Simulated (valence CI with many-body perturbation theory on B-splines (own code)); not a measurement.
**Energy levels of Cn¹⁰⁵⁺**

Calculated by valence CI with perturbative core correlation (CI+MBPT): five valence electrons over a frozen Dirac-Fock core [He], radial functions for each j: 9 s, 9 p, 8 d, 6 f, 3 g, 1 h, with the one-electron correlation potential Σ1 (screened to all orders), the two-electron term Σ2, the three-electron term Σ3, Breit, model QED; selected single and double excitations, second order for the rest (own B-spline code, finite nucleus).

No measured spectrum was set against this ion. As an estimate, large intervals hold to a few tenths of a per cent, small ones and those within an open d or f shell to about a per cent. Among the levels kept, up to 1700 cm⁻¹ of a level comes from second order outside the variational space, and about a tenth of that is noise between levels of different J, which matters for small intervals. The start configuration was taken from a lighter ion of the sequence.

Levels 1 to 45 of 57, with energies above the lowest level, (2s^2 2p1/2^2 2p3/2) J=3/2. "Leading %" is the weight of the configuration and term that name the level; weights of strongly mixed levels are sums over their largest components and can fall short. In the jj column 3d3/2^4 stands for four electrons in 3d with j = 3/2. Lifetimes count E1, E2, E3, M1 and M2 decay at the calculated energies, and are blank where another channel may lead or the interval is too uncertain; long ones can be off by a factor of two.

```
No.  Configuration  Term    J  E (eV)  Leading %      g                      Leading jj  Lifetime
  1         2s²2p³   ²P°  3/2       0         50  1.251      2s^2 2p1/2^2 2p3/2 (100 %)          
  2         2s²2p³   ⁴S°  3/2   11133         56  1.392      2s^2 2p1/2 2p3/2^2 (100 %)   94.5 fs
  3         2s²2p³   ²D°  5/2   11144        100  1.103      2s^2 2p1/2 2p3/2^2 (100 %)    461 fs
  4         2s²2p³   ²P°  1/2   11259        100  0.524      2s^2 2p1/2 2p3/2^2 (100 %)    176 fs
  5          2s2p⁴    ⁴P  5/2   11750         67  1.374      2s 2p1/2^2 2p3/2^2 (100 %)   3.36 fs
  6          2s2p⁴    ²S  1/2   11953         66  1.875      2s 2p1/2^2 2p3/2^2 (100 %)   1.04 fs
  7          2s2p⁴    ²P  3/2   11956         55  1.124      2s 2p1/2^2 2p3/2^2 (100 %)    530 as
  8       2s²2p²3s    ⁴P  1/2   18999         45  1.948         2s^2 2p1/2^2 3s (100 %)    458 as
  9       2s²2p²3p   ²P°  1/2   19188         48  0.608      2s^2 2p1/2^2 3p1/2 (100 %)   30.7 fs
 10         2s²2p³   ²P°  3/2   22470         50  1.245             2s^2 2p3/2^3 (99 %)   31.7 fs
 11       2s²2p²3p   ²P°  3/2   22480         37  1.297      2s^2 2p1/2^2 3p3/2 (100 %)   5.89 fs
 12       2s²2p²3d    ²D  3/2   22625         44  0.761      2s^2 2p1/2^2 3d3/2 (100 %)    662 as
 13          2s2p⁴    ⁴P  3/2   22971         88  1.554        2s 2p1/2 2p3/2^3 (100 %)   1.06 fs
 14          2s2p⁴    ²D  5/2   23005         67  1.224        2s 2p1/2 2p3/2^3 (100 %)   1.07 fs
 15          2s2p⁴    ²D  3/2   23157         58  0.927        2s 2p1/2 2p3/2^3 (100 %)    450 as
 16          2s2p⁴    ²P  1/2   23161         66  1.290        2s 2p1/2 2p3/2^3 (100 %)    446 as
 17       2s²2p²3d    ²D  5/2   23283         38  1.166      2s^2 2p1/2^2 3d5/2 (100 %)    122 as
 18            2p⁵   ²P°  3/2   23847         99  1.248          2p1/2^2 2p3/2^3 (99 %)    359 as
 19       2s²2p²4s    ⁴P  1/2   29051         45  1.973         2s^2 2p1/2^2 4s (100 %)    688 as
 20       2s²2p²4p   ²P°  1/2   29122         48  0.635      2s^2 2p1/2^2 4p1/2 (100 %)   1.12 fs
 21       2s²2p²3s    ⁴P  3/2   30189         88  1.610     2s^2 2p1/2 2p3/2 3s (100 %)    792 as
 22       2s²2p²3s    ²D  5/2   30198         66  1.243     2s^2 2p1/2 2p3/2 3s (100 %)    701 as
 23       2s²2p²3s    ²P  1/2   30207         67  1.254     2s^2 2p1/2 2p3/2 3s (100 %)    346 as
 24       2s²2p²3s    ²D  3/2   30214         64  0.882     2s^2 2p1/2 2p3/2 3s (100 %)    363 as
 25       2s²2p²3p   ⁴P°  1/2   30366         50  1.698  2s^2 2p1/2 2p3/2 3p1/2 (100 %)   34.7 fs
 26       2s²2p²3p   ⁴D°  3/2   30367         52  1.069  2s^2 2p1/2 2p3/2 3p1/2 (100 %)   32.4 fs
 27       2s²2p²3p   ²F°  5/2   30371         51  0.977  2s^2 2p1/2 2p3/2 3p1/2 (100 %)   34.5 fs
 28       2s²2p²4p   ²P°  3/2   30459         22  1.288       2s^2 2p1/2^2 4p3/2 (66 %)   5.41 fs
 29       2s²2p²3p   ²P°  3/2   30509         28  1.271   2s^2 2p1/2 2p3/2 3p1/2 (65 %)   7.91 fs
 30       2s²2p²4d    ²D  3/2   30533         44  0.778      2s^2 2p1/2^2 4d3/2 (100 %)    868 as
 31        2s2p³3s   ⁴P°  5/2   30740         50  1.516     2s 2p1/2^2 2p3/2 3s (100 %)    905 as
 32        2s2p³3s   ²P°  3/2   30804         35  1.346      2s 2p1/2^2 2p3/2 3s (98 %)    385 as
 33       2s²2p²4d    ²D  5/2   30815         38  1.181      2s^2 2p1/2^2 4d5/2 (100 %)    291 as
 34       2s²2p²4f   ²F°  5/2   30835         43  0.837      2s^2 2p1/2^2 4f5/2 (100 %)    527 as
 35        2s2p³3s   ²P°  1/2   30924         44  0.802     2s 2p1/2^2 2p3/2 3s (100 %)    262 as
 36        2s2p³3p    ²D  5/2   30937         28  1.249  2s 2p1/2^2 2p3/2 3p1/2 (100 %)    253 as
 37        2s2p³3p    ⁴P  3/2   30946         30  1.570  2s 2p1/2^2 2p3/2 3p1/2 (100 %)    650 as
 38        2s2p³3s   ²P°  3/2   30951         41  1.328      2s 2p1/2^2 2p3/2 3s (99 %)    446 as
 39       2s²2p²4f   ²F°  7/2   30961         39  1.124      2s^2 2p1/2^2 4f7/2 (100 %)    551 as
 40        2s2p³3p    ²P  1/2   31107         37  1.246  2s 2p1/2^2 2p3/2 3p1/2 (100 %)    198 as
 41        2s2p³3p    ²D  3/2   31108         37  0.926  2s 2p1/2^2 2p3/2 3p1/2 (100 %)    284 as
 42       2s²2p²5s    ⁴P  1/2   33458         45  1.984         2s^2 2p1/2^2 5s (100 %)   1.14 fs
 43       2s²2p²5p   ²P°  1/2   33493         48  0.646      2s^2 2p1/2^2 5p1/2 (100 %)   1.52 fs
 44       2s²2p²3p   ⁴D°  5/2   33653         50  1.378  2s^2 2p1/2 2p3/2 3p3/2 (100 %)   5.63 fs
 45       2s²2p²3p   ²P°  1/2   33657         38  1.531  2s^2 2p1/2 2p3/2 3p3/2 (100 %)   5.59 fs
```

The ionisation energy to 2s²2p² ³P0 of the next ion comes out as 40608 eV. All 57 levels together are meant to be complete up to 34160 eV.

The calculation behind this took 3 min (wall time) on one thread of AMD EPYC 7R43 (Zen 3). The host was shared with other jobs, which can slow a run.
